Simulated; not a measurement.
Input (PBE-QIDH/def2-TZVPD):

Input:
```yaml
crystal:
  periodic: [false, false, false]
  atoms:
    - {symbol: Zn, position_ang: [-0.57687527, 0.11435215, 0.25869007]}
    - {symbol: F, position_ang: [0.81343053, 0.55642734, -1.09146355]}
    - {symbol: F, position_ang: [1.10948705, -0.93760116, 0.22916331]}
basis:
  gaussian:
    orbitals: def2-TZVPD
hamiltonian:
  xc: {name: PBE-QIDH}
magnetization: {spin_polarized: true, initial_magnetization: 2}
correlation: {electrons: outside_noble_gas}
```

Output:

```
WARN dft: RAYON_NUM_THREADS=1 ignored (pool sized by the plan → 1); use --threads N
Functional definition: PBE-QIDH
integrals: 0.13 GiB planned
935 factors; integrals over basis functions are off by at most 5.5e-4 eV
mean field: 0.80 GiB planned
mean field evaluation 1: about -53822.1739 eV, gradient 1.9e1 eV
mean field evaluation 2: about -53822.2688 eV, gradient 1.9e1 eV
mean field evaluation 4: about -53823.8055 eV, gradient 3.0e0 eV
mean field evaluation 8: about -53823.8549 eV, gradient 4.7e-1 eV
mean field evaluation 16: about -53823.8570 eV, gradient 4.5e-3 eV
mean field evaluation 32: about -53823.8551 eV, gradient 1.9e-1 eV
mean field -53823.85696797 eV, -1977.9902604524 hartree, gradient 3.5e-6 eV, S^2 2.025814; 6 other end points of the search recorded, 0 dependent functions left out
11 core orbitals not correlated
reference -53823.85698341 eV, -1977.9902610197 hartree; 14, 12 occupied and 106, 108 virtual orbitals, 935 factors
second order -27.16628749 eV of doubles, -0.00000000 eV of singles
Total energy: -53832.91241257 eV, -1978.3230419034 hartree
```
